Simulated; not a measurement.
Input file:

```yaml
crystal:
  periodic: [false, false, false]
  atoms:
    - { symbol: W, position_ang: [0.033901, -0.282849, -0.156733] }
    - { symbol: Cl, position_ang: [-0.096837, -0.278378, 2.204604] }
    - { symbol: F, position_ang: [1.836642, 0.041831, 0.104867] }
    - { symbol: F, position_ang: [-0.062899, 1.525279, -0.39151] }
    - { symbol: Cl, position_ang: [-2.139409, -0.804129, -0.449441] }
    - { symbol: Cl, position_ang: [0.613294, -2.506072, -0.098187] }
    - { symbol: Cl, position_ang: [0.417082, -0.343489, -2.432311] }
    - { symbol: O, position_ang: [-2.089224, 1.599753, 1.23814] }
    - { symbol: H, position_ang: [-2.399769, 2.4682, 1.036731] }
    - { symbol: H, position_ang: [-1.846081, 1.611453, 2.174241] }
basis:
  gaussian: { orbitals: def2-SVP }
hamiltonian:
  xc: hf
relax:
  f_tol: 0.03
  max_steps: 50
```

Run as:

```bash
$ dft run input.yaml --threads 4 --pin off --max-ram 5120MiB --backend cpu --events-out ev --progress --plain --runs-dir out
```

Hardware: 4 threads of Intel(R) Xeon(R) Platinum 8488C (Sapphire Rapids) (shared host).

Task: Roughly how long does this run take, and how much memory?

Result: 43 s, with a peak of 0.55 GiB, for 19 ionic steps.
